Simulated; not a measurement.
Total energies of C2H6FOTa, SMILES `[CH3][Ta]([CH3])(=[O])[F]`.

Z-matrix (Å, degrees):
```
C
Ta 1 2.150
H 1 1.094 2 112.3
H 1 1.097 2 109.0 3 118.5
H 1 1.096 2 111.4 3 -122.0
C 2 2.150 1 108.0 3 -167.3
O 2 1.712 1 105.3 3 -55.1
F 2 1.881 1 112.9 3 67.2
H 6 1.097 2 109.1 1 49.2
H 6 1.094 2 112.3 1 167.7
H 6 1.096 2 111.4 1 -70.4
```

The species carries charge 0 and has multiplicity 1. Correlated methods include outer-core shells of Ta, which these sets cover unevenly. Ta: def2 effective core potential. Geometry: relaxed with PBE0-D4/def2-TZVP. Basis def2-TZVPP, the Gaussian-basis code of the program.

RPA on PBE orbitals: Hartree–Fock energy of these orbitals -310.08710 Eh, correlation -1.92818 Eh (frozen core).

```
functional  energy without D4 (Eh)  D4 term (kJ/mol)
    r2SCAN              -312.08543              -5.0
   LC-ωPBE              -312.04192                 –
```

**Question.** Give the same for LDA (SPW92), PBE, revPBE, BLYP, B97M-V, PBE0, B3LYP, r2SCANh, r2SCAN0, HSE06 (plane-wave form), BHLYP, CAM-B3LYP, ωB97X-V, ωB97M-V, B2PLYP, PBE-QIDH. (Best estimate.)

**Answer.** The calculation gave: 
```csv
functional,energy without D4 (Eh),D4 term (kJ/mol)
LDA (SPW92),-310.13741,–
PBE,-311.92826,-20.0
revPBE,-312.16415,-53.0
BLYP,-312.10643,-42.1
B97M-V,-312.12583,–
PBE0,-311.88484,-17.1
B3LYP,-312.20519,-32.0
r2SCANh,-312.04580,-5.4
r2SCAN0,-311.98826,-5.9
HSE06 (plane-wave form),-311.87149,-16.1
BHLYP,-311.91713,-26.9
CAM-B3LYP,-312.03296,-17.6
ωB97X-V,-312.05890,–
ωB97M-V,-311.98814,–
B2PLYP,-311.89324,–
PBE-QIDH,-311.76342,–
```

B3LYP takes the VWN-RPA correlation (the form of Gaussian; ORCA's B3LYP/G). HSE06 is the plane-wave form, built on full-range PBE exchange. The double hybrids freeze the cores in their second-order part.

LC-ωPBE has ω = 0.4 bohr⁻¹.

Wall times of runs on this molecule (11 atoms): PBE0-D4/def2-TZVPP single point, 2.6 s; wB97X-V/def2-TZVPP single point, 8.5 s; B97M-V/def2-TZVPP single point, 11 s; wB97M-V/def2-TZVPP single point, 12 s; PBE0-D4/def2-TZVP relaxation, 19 s; PBE0-D4/def2-TZVP vibrational analysis, 2.1 min. They ran on 4 threads of Arm Neoverse V2. The hosts were shared, so the times are rough. The program was a development build.
